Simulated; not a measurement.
Reactions of `O[B](Cl)[GaH2]`.

Isolated molecules relaxed with PBE0-D4/def2-TZVP; ΔE leaves out vibrations. CCSD(T)/CBS is the MP2 limit (def2-TZVPP, def2-QZVPP) plus CCSD(T) − MP2 in def2-TZVPP, frozen cores. This one scheme is used for every species. Double bonds are as drawn, so ΔE can hold a change between cis and trans. Functionals use def2-TZVPP. B3LYP here is the variant with VWN-RPA as its local correlation; programs differ in this. For Ga, Ge outer-core shells are correlated without core-valence functions, which leaves a few kJ/mol of doubt a bond. Scalar relativity is left out up to krypton. One conformer a species, not always the lowest. Close contacts that the SMILES don't draw, and that count in the energies: Ga···Cl 2.78 Å in `Cl[SiH2][CH2][GaH2]`.

```
                                                                   reaction  CCSD/CBS(def2) (kJ/mol)  B3LYP-D4 (kJ/mol)  r2SCAN-D4 (kJ/mol)  ωB97M-V (kJ/mol)  CCSD(T)/CBS(def2) (kJ/mol)
      `O[B](Cl)[GaH2]` + `FCC[SiH2]Cl` → `OB(Cl)CF` + `Cl[SiH2][CH2][GaH2]`                      -45                -42                 -50               -49                         -47
                           `O[B](Cl)[GaH2]` + `BN` → `B[NH][GaH2]` + `OBCl`                      -60                -54                 -54               -55                         -59
`O[B](Cl)[GaH2]` + `C/C=C\[S][AlH2]` → `C/[C]([GaH2])=C\[S][AlH2]` + `OBCl`                      -15                -17                 -10                -9                         -16
                      `O[B](Cl)[GaH2]` + `CSP` → `[PH2][GaH2]` + `CSB(O)Cl`                     -120               -119                -129              -121                        -121
             `O[B](Cl)[GaH2]` + `C=C(C)Cl` → `O[BH][GaH2]` + `C/C(Cl)=C\Cl`                      173                169                 173               172                         172
                       `O[B](Cl)[GaH2]` + `FCF` → `F[CH](F)[GaH2]` + `OBCl`                       28                 25                  25                23                          28
                              `O[B](Cl)[GaH2]` + H₂S → `OB(S)Cl` + `[GaH3]`                      -67                -71                 -77               -74                         -67
                          `O[B](Cl)[GaH2]` + GeH₄ → `OBCl` + `[GaH2][GeH3]`                      -52                -51                 -51               -51                         -50
 `O[B](Cl)[GaH2]` + `[SiH3]/C=C\CCl` → `OB(Cl)CCl` + `[SiH3]/C=[CH]\[GaH2]`                      -50                -44                 -53               -53                         -52
                  `O[B](Cl)[GaH2]` + `O[SiH3]` → `[SiH3][O][GaH2]` + `OBCl`                     -102               -103                -102              -101                        -101
```

Largest T1 diagnostic: 0.014, for `O[BH][GaH2]`.

Wall times of runs on species here (3 to 14 atoms): PBE0-D4/def2-TZVPP single point (27 runs), 0.25 to 7.5 s each on 2 to 4 threads, plus one NVIDIA H100 GPU for one of the runs; B97M-V/def2-TZVPP single point (22 runs), 0.55 to 16 s each on 2 to 4 threads, plus one NVIDIA H100 GPU for one of the runs; CCSD(T)/def2-QZVPP single point (6 runs), 8 s to 4.8 min each on 2 threads; PBE0-D4/def2-TZVP vibrational analysis (22 runs), 2.9 s to 3.5 min each on 2 to 4 threads, plus one NVIDIA H100 GPU for one of the runs. They ran on various AMD EPYC, Arm Neoverse and Intel Xeon processors (where recorded). Some hosts and some GPUs were shared, and the program was a development build.
